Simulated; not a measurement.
```yaml
crystal:
  periodic: [false, false, false]
  atoms:
    - {symbol: Ga, position_ang: [0.085188, -1.582751, 2.458954]}
    - {symbol: Ga, position_ang: [2.019839, 1.113704, -0.952912]}
    - {symbol: Ga, position_ang: [-1.329117, 1.419563, -1.139764]}
    - {symbol: As, position_ang: [0.377144, 0.820899, 1.300136]}
    - {symbol: As, position_ang: [0.443946, -0.197018, -2.410205]}
    - {symbol: As, position_ang: [0.181691, -1.235728, -0.241562]}
    - {symbol: As, position_ang: [-1.778690, -0.338669, 0.985352]}
basis:
  gaussian: {orbitals: def2-TZVPD}
magnetization: {spin_polarized: true, initial_magnetization: 1}
hamiltonian: {xc: pbe0, dispersion: d4}
scf: {omitted_lower_state_checks: [starts]}
output: {orbitals: {seedname: orbitals}}
```

```sh
$ dft run in.yaml --threads 4 --pin off --events-out ev --progress --plain --max-ram 6963MiB
```

Q: Does this run fit into the memory that it is given?

A: No. It has 378 basis functions, and the program plans for 8 GiB where 7 GiB are given.

Time and hardware: the PBE0-D4/def2-TZVPD single point behind this (7 atoms in its input) lasted 15 s of wall time on 4 threads of Intel Xeon at 2.5 GHz. The host was shared with other jobs. The program was a development build.
